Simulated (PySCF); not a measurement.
Members of one series of related molecules.

All values: CAM-B3LYP/def2-SVPD (PySCF) at PBE0-D3(BJ)/def2-SVP geometries, gas phase, one conformer each. Core orbitals are frozen in the response; Δα² is half the sum of the squared differences of the principal polarisabilities. The calculation is non-relativistic, for germanium too.

Question: Rank by dipole moment, lowest first.
A. `[OH:1][B:2]([OH:3])[GeH2:4][CH2:5][GeH3:6]` with H–O1–B2–O3 1°, O1–B2–O3–H 1°, O1–B2–Ge4–C5 28°, B2–Ge4–C5–Ge6 65°
B. `[O:1]=[C:2]([GeH2:3][CH2:4][GeH3:5])[C:6]([F:7])([F:8])[F:9]` with O1–C2–Ge3–C4 -27°, C2–Ge3–C4–Ge5 -73°
C. `[CH3:1][NH:2][GeH2:3][CH2:4][GeH3:5]` with C1–N2–Ge3–C4 -71°, N2–Ge3–C4–Ge5 -39°

Answer: C (1.00 D), B (2.78 D), A (3.17 D).

Question: Rank by mean static polarisability, highest first.
A. `[GeH2]([CH2][GeH3])[C]#CC`
B. `[B](O)(O)[GeH2][CH2][GeH3]`
C. `O=[C]([GeH2][CH2][GeH3])C(F)(F)F`
D. `C[NH][GeH2][CH2][GeH3]`

Answer: A (16.34 Å³), C (15.11 Å³), B (14.60 Å³), D (14.17 Å³).

Question: Rank by HOMO–LUMO gap, highest first.
A. `CC#[C][GeH2][CH2][GeH3]`
B. `C[NH][GeH2][CH2][GeH3]`
C. `FC(F)(F)[C](=O)[GeH2][CH2][GeH3]`
D. `[GeH2]([CH2][GeH3])[B](O)O`

Answer: A (9.68 eV), D (9.45 eV), B (8.95 eV), C (8.26 eV).

All values together:

```csv
SMILES,formula,μ (D),HOMO (eV),LUMO (eV),α (Å³),Δα (Å³),electrons,α per electron (Å³),ΔSCF removal energy (eV)
C[NH][GeH2][CH2][GeH3],C2H11Ge2N,1.00,-7.99,0.96,14.17,2.75,94,0.151,8.67
O=[C]([GeH2][CH2][GeH3])C(F)(F)F,C3H7F3Ge2O,2.78,-9.25,-1.00,15.11,2.94,124,0.122,10.01
CC#[C][GeH2][CH2][GeH3],C4H10Ge2,0.95,-8.82,0.86,16.34,5.61,98,0.167,9.54
O[B](O)[GeH2][CH2][GeH3],CH9BGe2O2,3.17,-9.34,0.11,14.60,2.97,100,0.146,10.00
```

Conformers: `[CH3:1][NH:2][GeH2:3][CH2:4][GeH3:5]` with C1–N2–Ge3–C4 -71°, N2–Ge3–C4–Ge5 -39°; `[O:1]=[C:2]([GeH2:3][CH2:4][GeH3:5])[C:6]([F:7])([F:8])[F:9]` with O1–C2–Ge3–C4 -27°, C2–Ge3–C4–Ge5 -73°; `[CH3:1][C:2]#[C:3][GeH2:4][CH2:5][GeH3:6]` with C3–Ge4–C5–Ge6 -60°; `[OH:1][B:2]([OH:3])[GeH2:4][CH2:5][GeH3:6]` with H–O1–B2–O3 1°, O1–B2–O3–H 1°, O1–B2–Ge4–C5 28°, B2–Ge4–C5–Ge6 65°.

Timing: 4 timed runs behind this (TDDFT CAM-B3LYP/def2-SVPD; inputs of 15 to 16 atoms) needed 2.5 to 11 min of wall time each, on one thread of Arm Neoverse V1. The hosts were shared with other jobs, which can slow a run.
